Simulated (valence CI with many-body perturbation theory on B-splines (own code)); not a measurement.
# Bk84+: one-electron terms

Level of theory: relativistic CI+MBPT: three valence electrons over a frozen Dirac-Fock core [Ne], radial functions for each j: 11 s, 11 p, 9 d, 7 f, 5 g, 2 h, 1 i, with the one-electron correlation potential Σ1 (screened to all orders), the two-electron term Σ2, the three-electron term Σ3, Breit, model QED; selected single and double excitations, second order for the rest (own B-spline code, finite nucleus).

No measured spectrum was set against this ion. As an estimate, large intervals hold to a few tenths of a per cent, small ones and those within an open d or f shell to about a per cent.

These are the spectroscopic orbitals of the CI (the correlating ones are not listed), shaped by the core and the other valence electrons. h is the expectation value of the core's Dirac-Fock operator, without the valence repulsion; Σ1 is computed up to l = 3 at one energy for each symmetry, that of its lowest orbital but kept below the first core excitation, so for empty shells it is not the orbital's own correlation shift; Breit and QED include the response of the core.

```tsv
Orbital	h (hartree)	Σ1 (cm⁻¹)	Breit (cm⁻¹)	QED (cm⁻¹)	⟨r⟩ (bohr)
3s1/2	-512.32	-8878	136052	120972	0.1269
4s1/2	-275.72	-2997	51888	48249	0.2375
5s1/2	-171.53	-1379	24489	23572	0.3840
6s1/2	-116.81	-753	13621	13233	0.5654
3p1/2	-503.07	-12025	229702	21712	0.1178
4p1/2	-271.93	-4025	87761	8582	0.2298
5p1/2	-169.65	-1865	41314	4225	0.3772
6p1/2	-115.74	-1022	23047	2381	0.5597
3p3/2	-450.68	-8430	102477	24882	0.1335
4p3/2	-250.52	-3066	40811	10207	0.2509
5p3/2	-158.93	-1471	23635	5134	0.4037
6p3/2	-109.64	-823	13430	2936	0.5916
3d3/2	-440.86	-11251	94554	-1418	0.1129
4d3/2	-246.78	-3309	35377	-149	0.2317
5d3/2	-157.1	-1499	17021	11.3	0.3858
3d5/2	-429.9	-8673	44722	3847	0.1175
4d5/2	-242.06	-2521	16179	1974	0.2374
5d5/2	-154.67	-1145	8104	1079	0.3927
4f5/2	-240.21	-2631	3637	-674	0.2050
5f5/2	-153.75	-1288	2506	-342	0.3610
4f7/2	-238.15	-2353	1273	454	0.2079
5f7/2	-152.69	-1141	864	238	0.3643
5g7/2	-152.55		88.3	-189	0.3187
5g9/2	-151.93		24.3	145	0.3209
```

Among the shells of the start configuration 3s2 3p1, Σ1 is largest in size for 3p1/2, where it is 0.011 % of h.

Lowest root of each symmetry, sizes in configuration state functions:

```json
{"J": "1/2", "Parity": "even", "Roots": "9", "Reference": "65", "Variational": "7107", "Second order": "4670", "Change by selected CI (cm⁻¹)": "-10689", "Change by second order (cm⁻¹)": "0"}
{"J": "3/2", "Parity": "even", "Roots": "13", "Reference": "100", "Variational": "12092", "Second order": "5341", "Change by selected CI (cm⁻¹)": "-7082", "Change by second order (cm⁻¹)": "-1"}
{"J": "5/2", "Parity": "even", "Roots": "12", "Reference": "99", "Variational": "13776", "Second order": "7461", "Change by selected CI (cm⁻¹)": "-8325", "Change by second order (cm⁻¹)": "-1"}
{"J": "7/2", "Parity": "even", "Roots": "6", "Reference": "68", "Variational": "11988", "Second order": "14056", "Change by selected CI (cm⁻¹)": "-8776", "Change by second order (cm⁻¹)": "-2"}
{"J": "9/2", "Parity": "even", "Roots": "3", "Reference": "41", "Variational": "8710", "Second order": "10279", "Change by selected CI (cm⁻¹)": "-7997", "Change by second order (cm⁻¹)": "-3"}
{"J": "1/2", "Parity": "odd", "Roots": "8", "Reference": "59", "Variational": "6794", "Second order": "3078", "Change by selected CI (cm⁻¹)": "-10475", "Change by second order (cm⁻¹)": "0"}
{"J": "3/2", "Parity": "odd", "Roots": "12", "Reference": "93", "Variational": "11611", "Second order": "5856", "Change by selected CI (cm⁻¹)": "-8957", "Change by second order (cm⁻¹)": "-1"}
{"J": "5/2", "Parity": "odd", "Roots": "10", "Reference": "87", "Variational": "12989", "Second order": "8236", "Change by selected CI (cm⁻¹)": "-9592", "Change by second order (cm⁻¹)": "-1"}
{"J": "7/2", "Parity": "odd", "Roots": "5", "Reference": "63", "Variational": "11319", "Second order": "10303", "Change by selected CI (cm⁻¹)": "-10075", "Change by second order (cm⁻¹)": "-2"}
{"J": "9/2", "Parity": "odd", "Roots": "2", "Reference": "33", "Variational": "8085", "Second order": "5852", "Change by selected CI (cm⁻¹)": "-5694", "Change by second order (cm⁻¹)": "-4"}
```

Run time: the calculation behind this took 1.7 min (wall time) on one thread of Arm Neoverse V1. The host was shared, so the time is rough.
